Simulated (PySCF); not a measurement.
## Th(NH)2: from a saddle point downhill

PySCF 2.14.0, RKS B3LYP, Th Stuttgart RSC 1997 with ECP60, N def2-SVP, H def2-SVP; non-relativistic Hamiltonian with scalar-relativistic core potentials where named; density fitting; no spin-orbit coupling. Relaxed within the symmetry of its start, the geometry (D∞h) is

```xyz
5

Th    0.0000    0.0000    0.0000
N     0.0000    0.0000    2.0367
H     0.0000    0.0000    3.0616
N     0.0000    0.0000   -2.0367
H     0.0000    0.0000   -3.0616
```

and its lowest harmonic modes are -158, -158, 619, 619, 627, 627 cm⁻¹ (negative: unstable). It was moved along the lowest mode and relaxed again, within the group C2v that the move left.

(1) Where does it end, and how much lower?

(2) How do the contacts change?

No frequency check is given for the end, and other unstable modes may remain.

State: singlet.

## Answers

(1) In C2v, 0.783 eV lower, after 16 steps:
```xyz
5

Th    1.0249    0.0732    0.0000
N    -0.0644   -0.0046    1.6768
H    -0.8282   -0.0591    2.3519
N    -0.0644   -0.0046   -1.6768
H    -0.8282   -0.0591   -2.3519
```

(2) 
| contact | saddle (Å) | end (Å) |
| --- | --- | --- |
| Th1–N2 (NH) | 2.037 | 2.001 |
| Th1–N4 (NH) | 2.037 | 2.001 |

Timing: 4 timed runs behind this (inputs of 5 atoms) needed 20 s to 1.7 min of wall time each, on 2 threads of Arm Neoverse V1. The hosts were shared with other jobs.
